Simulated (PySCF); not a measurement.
Ag(CO)(vinyl), C3H3AgO (singlet state).
SMILES: `C=[CH][Ag]<-[C-]#[O+]`

The closed-shell ground state was solved at several levels (PySCF, density fitting, gas phase). Geometry: PBE0-D3(BJ)/def2-SVP; no solvent, vibrations or thermal averaging. Atoms past krypton carry effective core potentials; spin–orbit coupling is left out.

| level | basis functions | HOMO (eV) | LUMO (eV) | gap (eV) | dipole (D) |
| --- | --- | --- | --- | --- | --- |
| B3LYP/pcSseg-1 (def2-TZVP on Ag) | 123 | -6.37 | -2.56 | 3.81 | 3.45 |
| PBE0/pcSseg-1 (def2-TZVP on Ag) | 123 | -6.49 | -2.32 | 4.17 | 3.62 |

Task: What might CAM-B3LYP/def2-SVPD (141 basis functions) give for the same quantities?

Result: HOMO -7.77 eV, LUMO -1.27 eV, gap 6.50 eV, dipole 3.85 D.

Task: Over all these levels, which gives the widest orbital gap and which the narrowest?

Result: CAM-B3LYP/def2-SVPD (range-separated hybrid) has the widest, 6.50 eV, and B3LYP/pcSseg-1 (def2-TZVP on Ag) (global hybrid, 20 % exact exchange) the narrowest, 3.81 eV. Functional and basis both differ between the two, so the spread mixes both effects.

Task: How far do the dipole and the HOMO energy spread over the levels?

Result: The dipole runs from 3.45 to 3.85 D (mean 3.64 D) and the HOMO from -7.77 to -6.37 eV.

Wall-clock times with 8 atoms in the input: B3LYP/pcSseg-1 Ag:def2-TZVP NMR shielding, 8.4 s; PBE0/pcSseg-1 Ag:def2-TZVP NMR shielding, 11 s; TDDFT CAM-B3LYP/def2-SVPD, 61 s. They ran on one thread (processor not recorded). Each time covers all that its run computed.
